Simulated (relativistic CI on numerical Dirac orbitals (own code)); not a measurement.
**Sensitivity of the levels of Sg⁷⁶⁺ to α and to the nuclear radius**

These numbers are calculated, not measured: Dirac-Coulomb-Breit CI, KLI orbitals optimised for each configuration, derivatives by finite differences, unscaled Slater integrals, QED left out (own radial code, finite nucleus).

CI space (outside the closed core [Ar] 3d10): 4s², 4s4p, 4p², 4s4d, 4s4f, 4d², 4p4d, 4f². Levels of other configurations are missing.

With x = (α/α₀)² − 1 an excitation energy changes as ω = ω₀ + qx; K = 2q/ω₀ is the relative enhancement. Terms are leading LS components, so labels can repeat. The field-shift factor is F = δν/δ⟨r²⟩ for the transition from the lowest level.

Lowest level 4s² ¹S0.

```csv
Level,ω₀ (cm⁻¹),q (cm⁻¹),K,F (GHz/fm²)
4s4p ³P°0,1416372,427600,0.604,-50900
4s4p ³P°1,1531819,458000,0.598,-51100
4p² ³P0,3200891,938800,0.587,-102000
4s4p ³P°2,7103846,9.585e+06,2.7,-62800
4s4p ¹P°1,7329109,9.558e+06,2.61,-62600
4p² ³P1,8787347,1.004e+07,2.29,-114000
4p² ¹D2,8801623,1.003e+07,2.28,-112000
4s4d ³D1,9355787,9.78e+06,2.09,-62400
4s4d ³D2,9437390,9.805e+06,2.08,-64500
4s4d ³D3,10423189,1.093e+07,2.1,-62300
4s4d ¹D2,10539902,1.093e+07,2.07,-62900
4p4d ³F°2,10842102,1.024e+07,1.89,-114000
4p4d ³D°1,11092429,1.026e+07,1.85,-114000
```

At this charge energies of transitions that change n are usually good to better than 1 %, and those within a shell (Δn = 0) to a few per cent.
